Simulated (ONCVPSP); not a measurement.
# Scattering properties, ONCV potential for americium (Am)

| Property | Result |
| --- | --- |
| Element | americium |
| Generator | ONCVPSP 4.0.1 |
| Type | optimised norm-conserving Vanderbilt (ONCV) |
| Functional | BLYP |
| Relativity | fully relativistic |
| Frozen core | [Xe] 4f14 5d10 5f6 |
| Valence charge | 11 |
| Reference configuration | 6s2 6p6 6d1 7s1.75 7p0.25 |
| Partial waves | 6s+7s: rc 2.05 bohr, ncon 3, nbas 8, qcut 4.7 1/bohr, 2 projectors; 6p+7p: rc 2.40 bohr, ncon 4, nbas 8, qcut 4.9 1/bohr, 2 projectors; 6d: rc 4.00 bohr, ncon 3, nbas 7, qcut 3.3 1/bohr, 2 projectors, debl 2.3 Ha |
| Local potential | polynomial inside 1.40 bohr (lpopt 5, dvloc0 -1 Ha) |
| Core correction | Teter function, fcfact 4.25, rcfact 1.1 |

Open shells are filled in proportion to 2j + 1.

The phase is arctan(r·R′/R) of the radial function R(r), unwrapped; energies in Ha, scanned from -3 to 5 Ha. A pole is an energy at which the radial function vanishes at the test radius. The pseudo phase is shifted by a multiple of π to meet the all-electron one at the reference energy, and phase errors are pseudo minus all-electron; the curves can meet again beyond the range given. Levels narrower than the energy grid can be missing from the lists of poles.

| channel | radius (bohr) | reference energy (Ha) | poles, all-electron | poles, pseudo | unbroken range about the reference energy with phases within 0.05 rad | phase error 1 Ha above the reference energy (rad) |
| --- | --- | --- | --- | --- | --- | --- |
| s | 2.08 | -0.17 | -1.57 | -1.64, -1.56, 4.89 | above -1.6 | +0.002 |
| p3/2 | 2.44 | -0.04 | -0.41, 4.36 | -0.41, 1.56, 4.50 | below 1.2 | -0.010 |
| p1/2 | 2.44 | -0.06 | -1.02, 3.50 | -1.02, 2.54, 3.98 | below 2.4 | -0.014 |
| d5/2 | 4.06 | -0.08 | 0.06, 1.44, 3.69 | 0.06, 1.44, 1.55, 4.05 | below 0.4 | +0.045 |
| d3/2 | 4.06 | -0.10 | 0.02, 1.37, 3.60 | 0.02, 1.44, 4.00 | below 0.3 | +0.054 |

Note: ghosts flagged at negative energy: s at -44.5 eV; GHOST(+) flagged for d5/2 at 41.0 eV, p3/2 at 42.7 eV, d3/2 at 57.1 eV, p1/2 at 73.8 eV. A true bound ghost makes a file unfit for plane-wave use.

Phases in the d5/2 channel:

```json
{"E (Ha)": "-2.98", "all-electron": "1.458", "pseudo": "1.457"}
{"E (Ha)": "-2.76", "all-electron": "1.452", "pseudo": "1.452"}
{"E (Ha)": "-2.54", "all-electron": "1.447", "pseudo": "1.446"}
{"E (Ha)": "-2.32", "all-electron": "1.440", "pseudo": "1.439"}
{"E (Ha)": "-2.10", "all-electron": "1.432", "pseudo": "1.431"}
{"E (Ha)": "-1.88", "all-electron": "1.423", "pseudo": "1.422"}
{"E (Ha)": "-1.66", "all-electron": "1.411", "pseudo": "1.410"}
{"E (Ha)": "-1.44", "all-electron": "1.397", "pseudo": "1.396"}
{"E (Ha)": "-1.22", "all-electron": "1.378", "pseudo": "1.376"}
{"E (Ha)": "-1.00", "all-electron": "1.352", "pseudo": "1.350"}
{"E (Ha)": "-0.78", "all-electron": "1.311", "pseudo": "1.308"}
{"E (Ha)": "-0.56", "all-electron": "1.235", "pseudo": "1.232"}
{"E (Ha)": "-0.34", "all-electron": "1.019", "pseudo": "1.016"}
{"E (Ha)": "-0.12", "all-electron": "-0.783", "pseudo": "-0.783"}
{"E (Ha)": "0.10", "all-electron": "-1.629", "pseudo": "-1.626"}
{"E (Ha)": "0.32", "all-electron": "-1.939", "pseudo": "-1.911"}
{"E (Ha)": "0.54", "all-electron": "-3.089", "pseudo": "-2.770"}
{"E (Ha)": "0.76", "all-electron": "-4.322", "pseudo": "-4.217"}
{"E (Ha)": "0.98", "all-electron": "-4.552", "pseudo": "-4.515"}
{"E (Ha)": "1.20", "all-electron": "-4.647", "pseudo": "-4.628"}
{"E (Ha)": "1.42", "all-electron": "-4.708", "pseudo": "-4.703"}
{"E (Ha)": "1.64", "all-electron": "-4.762", "pseudo": "-7.887"}
{"E (Ha)": "1.86", "all-electron": "-4.827", "pseudo": "-7.960"}
{"E (Ha)": "2.08", "all-electron": "-4.950", "pseudo": "-8.088"}
{"E (Ha)": "2.30", "all-electron": "-5.475", "pseudo": "-8.609"}
{"E (Ha)": "2.52", "all-electron": "-7.334", "pseudo": "-10.422"}
{"E (Ha)": "2.74", "all-electron": "-7.650", "pseudo": "-10.761"}
{"E (Ha)": "2.96", "all-electron": "-7.742", "pseudo": "-10.858"}
{"E (Ha)": "3.18", "all-electron": "-7.789", "pseudo": "-10.906"}
{"E (Ha)": "3.40", "all-electron": "-7.821", "pseudo": "-10.937"}
{"E (Ha)": "3.62", "all-electron": "-7.847", "pseudo": "-10.960"}
{"E (Ha)": "3.84", "all-electron": "-7.870", "pseudo": "-10.979"}
{"E (Ha)": "4.06", "all-electron": "-7.895", "pseudo": "-10.996"}
{"E (Ha)": "4.28", "all-electron": "-7.926", "pseudo": "-11.013"}
{"E (Ha)": "4.50", "all-electron": "-7.974", "pseudo": "-11.031"}
{"E (Ha)": "4.72", "all-electron": "-8.074", "pseudo": "-11.053"}
{"E (Ha)": "4.94", "all-electron": "-8.506", "pseudo": "-11.085"}
```

The phases are scanned on a grid, which can step over a narrow ghost, so a range of agreement may be shorter than given.

Timing: the ONCVPSP run behind this took 7.6 s of wall time on one thread (processor not recorded).
